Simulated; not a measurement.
All-electron atom: Md+ in [Rn] 5f13 7s1. Method: scalar-relativistic Kohn-Sham, r2SCAN, spin-unpolarised, spherical densities, finite nucleus; meta-GGA in the generalised Kohn-Sham scheme; Fermi nuclear charge, rms radius 5.89 fm (estimated from 0.836 A^(1/3) + 0.57 fm); computed with a radial shooting solver on a logarithmic mesh with Libxc functionals.

Normalised radial functions P(r) = r R(r), r in bohr:

r,5f
0.001105,0.0000
0.001771,0.0000
0.002862,0.0000
0.004625,0.0000
0.007415,0.0001
0.01198,0.0005
0.01937,0.0025
0.0313,0.0123
0.05017,0.0508
0.08108,0.1719
0.131,0.4092
0.2101,0.5492
0.3395,0.1153
0.5487,-0.7493
0.8867,-1.0263
1.422,-0.6501
2.297,-0.2540
3.713,-0.0630
5.952,-0.0085
9.619,-0.0004

5f: eigenvalue -12.467 eV, 1 radial node at r = 0.363 bohr, <r> = 1.08 bohr, 90 % of the charge inside 1.75 bohr.

The calculation behind this took 0.24 s (wall time) on one thread (processor not recorded).
